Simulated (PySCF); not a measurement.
Si(H)(F)(OMe)(NH2) (CH6FNOSi), SMILES CO[SiH](N)F.

Geometry optimised at B3LYP-D3(BJ)/def2-SVP. The structure was generated by enumeration, and PubChem lists no compound with its InChIKey, so it may never have been made. The values are those of a single conformer.

Two levels are set side by side: TDDFT-PBE/def2-SVPD (PySCF) and TDDFT-B3LYP/def2-SVPD (PySCF). Vertical, same geometry. The lowest singlet is HOMO→LUMO 96 % with PBE and HOMO→LUMO 96 % with the other functional; states are paired by order. Differences are taken from unrounded values.

| quantity | TDDFT-PBE |
|---|---|
| lowest singlet excitation (eV) | 6.52 |
| lowest triplet excitation (TDA) (eV) | 6.17 |

**Question.** These are the TDDFT-PBE values. What does TDDFT-B3LYP give? (Estimate from the structure and the level; the computed values follow.)

**Answer.** 
```csv
quantity,TDDFT-B3LYP,TDDFT-PBE minus TDDFT-B3LYP
lowest singlet excitation (eV),6.90,-0.39
lowest triplet excitation (TDA) (eV),6.50,-0.33
```

A lower first singlet is the usual sign of a functional without exact exchange. Differences between two approximate levels are no errors against the true value.

Rough cost on one machine, each run with all the roots and properties that it gave: TDDFT-B3LYP against TDDFT-PBE about 3 times.
